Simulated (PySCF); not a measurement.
**Vertical ionisation of several complexes**

Computed with PySCF 2.14.0, PBE0, def2-SVP on the ligands and scalar-relativistic core potentials on the metal (def2; Stuttgart 1997 for actinides; CRENBL for Ra), no spin-orbit coupling, vacuum. One electron is taken off at the relaxed geometry; the lower of the one or two spin states computed is given. Charges are Mulliken's.

The compounds:

```csv
compound,state,point group,M–first ligand (Å)
[Hf(BH4)2]2+,singlet,C2,1.946
[Y(Cp)]2+,singlet,C5v,2.475
[Ra(H2CO)]2+,singlet,C2v,2.596
[No(H2O)]2+,singlet,C2v,2.308
[Hg(NH3)]2+,singlet,C3v,2.132
[Yb(PH3)]2+,singlet,C3v,2.967
```

**Question.** Order them by vertical ionisation energy, lowest first.
A. [Hf(BH4)2]2+
B. [No(H2O)]2+
C. [Yb(PH3)]2+
D. [Y(Cp)]2+
E. [Ra(H2CO)]2+
F. [Hg(NH3)]2+

**Answer.** D (19.36 eV), E (19.92 eV), C (20.48 eV), A (22.55 eV), B (23.40 eV), F (26.32 eV).

**Question.** What are the other results?

**Answer.** 
```csv
compound,ionisation energy (eV),−ε(HOMO) (eV),state after,change of charge on M (e),spin on M after (e)
[Hf(BH4)2]2+,22.55,20.31,doublet,0.15,-0.02
[Y(Cp)]2+,19.36,17.25,doublet,0.26,0.21
[Ra(H2CO)]2+,19.92,17.06,doublet,0.12,0.00
[No(H2O)]2+,23.40,20.17,doublet,0.51,0.44
[Hg(NH3)]2+,26.32,23.65,doublet,0.55,0.30
[Yb(PH3)]2+,20.48,18.04,doublet,0.35,0.26
```

One start shape was tried for each compound. Distances are means of the shortest metal–ligand contacts. Open shells may have lower solutions than those found. Ligands: Cp cyclopentadienyl. Where the spin on M lies well between 0 and 1 the hole is shared, which such functionals overdo.

Run times: 19 timed runs behind this (inputs of 4 to 11 atoms) took 1.2 to 56 s of wall time each (median 11 s), on 2 threads of various Arm Neoverse and Intel Xeon processors. The hosts were shared with other jobs.
